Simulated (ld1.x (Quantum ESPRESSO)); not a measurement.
**Mg: RRKJ pseudisation with LDA (PZ), fully relativistic reference atom.**

* Element: magnesium
* Generator: ld1.x (Quantum ESPRESSO) 7.5
* Type: norm-conserving RRKJ (Kleinman–Bylander form)
* Functional: LDA (PZ)
* Relativity: fully relativistic
* Frozen core: [He]
* Valence charge: 10
* Reference configuration: 2s2 2p6 3s2 3p0
* Partial waves: 2p (bound): rc 0.85 bohr; 2s (bound): rc 0.70 bohr
* Local potential: the s channel
* Core correction: Bessel-smoothed model core, default radius (core density twice the valence density)

Open shells are filled in proportion to 2j + 1 (rel_dist='average').

Occupied shells without a wave of their own: 3s. They enter only through the test configuration that unscreens the potential, and ld1.x also counts them in the model core charge.

All-electron outer shells of the reference configuration (LDA (PZ), scalar-relativistic, ld1.x):

```csv
shell,level (eV),outermost node (bohr),outermost maximum (bohr)
1s,-1253.43,–,0.09
2s,-79.28,0.18,0.55
2p,-46.72,–,0.48
3s,-4.79,0.90,2.53
3p,-1.38,0.96,3.50
```

(1) Estimate the cutoffs (Ry, on a coarse ladder) from which the occupation-weighted sum of valence levels, in a spherical-Bessel basis at the reference potential, stays within 10 and 1 mRy of its value at 400 Ry.

(2) Does the potential have ghost states?

(3) Tests: 2s2 2p6 3s1 3p0; 2s2 2p6 3s0 3p0; 2s2 2p6 3s1.5 3p0; 2s2 2p6 3s0 3p1; 2s1 2p6 3s2 3p0; 2s2 2p6 3s1 3p1; 2s2 2p6 3s0 3p2. Which has the largest error in its energy relative to the reference configuration, and how large is it?

Answers

(1) 230 Ry and over 300 Ry.

(2) No extra level below or beside the all-electron valence levels (p1/2, p3/2, s, d, f tested).

(3) 2s2 2p6 3s0 3p0, with -1164 meV (all-electron minus pseudo) on +23.12 eV.

ld1.x takes every shell without a wave as core, so the model core holds the 3s electrons as well and exchange and correlation see them twice. This cancels in the reference configuration, but the file is broken for other ones, and its errors say nothing about a proper core correction.

Run time: the calculation behind this needed 1.6 s of wall time on one thread (processor not recorded).
